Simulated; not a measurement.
Reaction (ligand exchange at a B–C bond): `BC[SiH](N)Cl` + `O[SiH2]F` → `BO[SiH2]F` + `C[SiH](N)Cl`

Program: an electronic-structure code. Geometries: PBE0-D4/def2-TZVP. ΔE: electronic, gas phase. CCSD(T)/CBS is the MP2 limit (def2-TZVPP, def2-QZVPP) plus CCSD(T) − MP2 in def2-TZVPP, frozen cores. DFT in def2-TZVPP. Each species was taken in one conformer, which may not be the lowest.

CCSD(T)/CBS gives -116.1 kJ/mol.

Another level gave -119.8 kJ/mol. Which?
A. PBE-D4/def2-TZVPP
B. MP2/def2-TZVPP
C. HF/def2-TZVPP
D. SCS-MP2/def2-TZVPP

D. SCS-MP2/def2-TZVPP -119.8, MP2/def2-TZVPP -115.5, PBE-D4 -110.0, HF/def2-TZVPP -132.8 kJ/mol.

Largest T1 diagnostic among the species: 0.013.

In def2-TZVPP, CCSD(T) changes the Hartree–Fock value by +15.7 kJ/mol (the triples alone add +1.7 kJ/mol) and MP2 changes it by +17.3 kJ/mol. The D4 term adds +3.6 kJ/mol with B3LYP and +2.0 kJ/mol with PBE0; it sums over pairs of atoms, weighted by their polarisabilities, and B3LYP, whose exchange is more repulsive, gets the larger term.

B3LYP here is the variant with VWN-RPA as its local correlation; programs differ in this.

CCSD(T)/CBS has its own doubt, a few kJ/mol and more with outer-core shells, so smaller differences from it don't rank the levels.

Wall times of runs on species here (6 to 12 atoms): PBE-D4/def2-TZVPP single point (4 runs), 1.5 to 2.7 s each on 2 to 4 threads; PBE0-D4/def2-TZVP vibrational analysis (3 runs), 38 to 95 s each on 2 threads, plus one NVIDIA H100 GPU for one of the runs. They ran on various AMD EPYC and Arm Neoverse processors (where recorded). Some hosts and some GPUs were shared, and the program was a development build.
